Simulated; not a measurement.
The californium ion Cf63+, 35 electrons, occupied as [Ar] 3d10 4s2 4p5.

Calculated with a radial shooting solver on a logarithmic mesh with Libxc functionals: Dirac Kohn-Sham, relativistic LDA (MacDonald-Vosko exchange, VWN5 correlation), spin-unpolarised, spherical densities, finite nucleus; open shells fill j = l - 1/2 first; Fermi nuclear charge, rms radius 5.84 fm (estimated from 0.836 A^(1/3) + 0.57 fm).

Energy parts (eV):
part                       energy
total                  -805626.62
kinetic                1039972.61
electron-nucleus      -1971725.19
Hartree                 133777.84
exchange-correlation     -7651.88

Orbitals (lengths in bohr, moments of r in powers of bohr; <r^-3> diverges for s and p1/2):
| orbital | occ. | eigenvalue (eV) | <1/r> | <r^4> | <r^-3> | <r> | small-component weight |
|---|---|---|---|---|---|---|---|
| 1s1/2 | 2 | -137869.9 | 136.9 | 1.420e-07 | - | 0.01247 | 1.47e-01 |
| 2s1/2 | 2 | -29510.96 | 35.19 | 0.00001847 | - | 0.05137 | 3.51e-02 |
| 2p1/2 | 2 | -28698.95 | 35.18 | 0.00001032 | - | 0.04119 | 3.53e-02 |
| 2p3/2 | 4 | -23510.17 | 24.48 | 0.00002159 | 44200 | 0.05215 | 2.91e-02 |
| 3s1/2 | 2 | -10286.89 | 12.94 | 0.0006144 | - | 0.1323 | 1.25e-02 |
| 3p1/2 | 2 | -9923.376 | 12.85 | 0.0005092 | - | 0.1235 | 1.25e-02 |
| 3p3/2 | 4 | -8661.045 | 10.00 | 0.0008471 | 11780 | 0.1420 | 1.07e-02 |
| 3d3/2 | 4 | -8108.938 | 9.888 | 0.0005131 | 2121 | 0.1216 | 1.06e-02 |
| 3d5/2 | 6 | -7857.000 | 9.352 | 0.0005907 | 1576 | 0.1269 | 1.02e-02 |
| 4s1/2 | 2 | -4968.622 | 6.188 | 0.008593 | - | 0.2637 | 5.72e-03 |
| 4p1/2 | 2 | -4805.650 | 6.112 | 0.008157 | - | 0.2580 | 5.64e-03 |
| 4p3/2 | 3 | -4369.527 | 5.112 | 0.01184 | 4260 | 0.2845 | 5.06e-03 |
| 4d3/2 | 0 | -4128.009 | 4.997 | 0.01021 | 772.7 | 0.2700 | 4.88e-03 |
| 4d5/2 | 0 | -4039.645 | 4.805 | 0.01121 | 564.2 | 0.2770 | 4.75e-03 |
| 5s1/2 | 0 | -2914.496 | 3.592 | 0.06548 | - | 0.4439 | 3.23e-03 |

The highest occupied level is 4p3/2 at -4369.5 eV. The density falls to 0.001 e/bohr^3 at r = 0.73 bohr. The electron density at the nucleus is 1.009e+07 e/bohr^3. For comparison, the ionisation energy in NIST's Atomic Spectra Database is 4407 eV (theoretical). In exact Kohn-Sham theory the highest level is minus the ionisation energy, but local and semilocal functionals leave it too shallow, through self-interaction and a potential that decays too fast; potentials with the right tail come closer.

Beside tabulated values, note that spin-unpolarised runs miss the spin-polarisation part of the exchange energy of open shells.

Cost: the run behind this took 0.1 s on one thread (processor not recorded).
